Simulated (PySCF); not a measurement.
Job file and geometry (Å, from GFN2-xTB) of an NMR shielding run on `[PH2][GeH]1[CH]=CC=[CH]1`, C4H7GeP, PySCF, GIAO PBE0/pcSseg-1 NMR shielding, non-relativistic, gas phase; density fitting, a coarse starting grid and PySCF grid level 2 are the driver's defaults:

```
$ OMP_NUM_THREADS=1 python probes_run.py task.json out

{"job": {"kind": "nmr", "xc": "PBE0", "basis": "pcSseg-1"}, "charge": 0, "multiplicity": 1}
P      2.803449     0.070722    -0.585781
Ge     0.566508    -0.485603    -0.828528
C     -0.442975    -1.054096     0.761067
C     -1.401089    -0.154378     0.997173
C     -1.522887     0.970064     0.078025
C     -0.669914     1.031746    -0.948294
H      2.545164     0.779999     0.579870
H      3.079031    -1.095251     0.117714
H      0.406152    -1.454787    -1.987001
H     -0.283950    -1.915161     1.387853
H     -2.093287    -0.222979     1.826080
H     -2.298592     1.702793     0.257339
H     -0.691998     1.827418    -1.673245
```

**Question.** Write the output of this run.

**Answer.** 
```
coarse grid: 51856 points
cycle   1  E = -2574.0368840179  dE =  4.741e-02  |g| = 9.161e-01  |ddm| = 3.510e+00
cycle   2  E = -2573.9983234232  dE =  3.856e-02  |g| = 9.682e-01  |ddm| = 1.074e+00
cycle   3  E = -2574.1132974527  dE = -1.150e-01  |g| = 8.903e-02  |ddm| = 7.032e-01
cycle   4  E = -2574.1148213960  dE = -1.524e-03  |g| = 3.102e-02  |ddm| = 1.239e-01
cycle   5  E = -2574.1151052194  dE = -2.838e-04  |g| = 9.971e-03  |ddm| = 4.175e-02
cycle   6  E = -2574.1151280178  dE = -2.280e-05  |g| = 3.181e-03  |ddm| = 9.854e-03
cycle   7  E = -2574.1151303775  dE = -2.360e-06  |g| = 7.102e-04  |ddm| = 3.209e-03
final grid: 107400 points
cycle   8  E = -2574.1151274256  dE =  7.460e-08  |g| = 1.027e-03  |ddm| = 3.079e-03
cycle   9  E = -2574.1151270120  dE =  4.136e-07  |g| = 1.676e-03  |ddm| = 2.883e-03
cycle  10  E = -2574.1151276825  dE = -6.705e-07  |g| = 1.948e-04  |ddm| = 1.662e-03
cycle  11  E = -2574.1151276926  dE = -1.006e-08  |g| = 2.502e-05  |ddm| = 2.000e-04
cycle  12  E = -2574.1151276928  dE = -1.551e-10  |g| = 3.314e-06  |ddm| = 2.978e-05
converged SCF energy = -2574.1151276928

GIAO shielding tensors (ppm)
atom      isotropic    diamagn.    paramagn.     s11        s22        s33       span
  0 P      620.650     965.993    -345.342    557.789    613.673    690.490    132.701
  1 Ge    1420.040    2755.611   -1335.572   1290.792   1435.905   1533.422    242.630
  2 C       43.854     259.368    -215.514    -61.383     29.775    163.170    224.553
  3 C       36.856     254.941    -218.085    -77.888     46.045    142.411    220.299
  4 C       35.773     254.827    -219.054    -79.761     44.999    142.082    221.842
  5 C       47.941     258.848    -210.907    -55.703     32.968    166.558    222.261
  6 H       30.555      29.592       0.963     24.547     28.463     38.654     14.106
  7 H       30.251      29.366       0.885     24.336     27.437     38.981     14.646
  8 H       26.568      28.661      -2.093     20.203     20.811     38.691     18.488
  9 H       25.108      32.278      -7.170     23.172     24.324     27.827      4.656
 10 H       24.567      30.937      -6.370     22.441     23.038     28.221      5.780
 11 H       24.549      30.664      -6.116     22.386     23.041     28.219      5.834
 12 H       25.206      31.658      -6.451     23.667     24.075     27.877      4.210
```

Relativistic effects, spin–orbit coupling among them, are left out; they matter for Ge and for the light atoms bonded to it.

Size and cost of the density-fitted run: 168 basis functions, 75 s wall time (63 s CPU) on 1 thread of an Intel Xeon, shared host; peak memory 0.72 GiB.
